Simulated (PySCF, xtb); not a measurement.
One start, two levels: [BFH]+ (intended: bonds B1–F2, B1–H3), every atom displaced at random, sigma 0.30 A.

```xyz
3

B      0.0600     0.0135    -0.0501
F     -0.1519     0.9494    -0.7579
H      0.0919    -0.9628     0.8080
```
Charge +1, spin multiplicity 1.

With GFN2-xTB in xtb the first stationary point (minimum) lies 3.54 kcal/mol below the start; the intended bonds are there; point group C∞v.

### Question
What does B3LYP-D3(BJ)/def2-SVP, restricted, density fitting (PySCF) give from the same start?

### Answer
The same connectivity: the first stationary point (minimum) lies 4.22 kcal/mol below the start; the intended bonds are there; point group C∞v.
Distances (Å): B1–F2 1.216, B1–H3 1.191; angles (°): F2–B1–H3 180.0.  Bonds are judged by distance (1.2 times the sum of covalent radii, 1.32 for bridging hydrogen, 1.5 where pieces are held stiffly; atoms across a flat four-ring of two O, N, S or halogen bridges, and doubly bridged s-block atoms, are not joined).
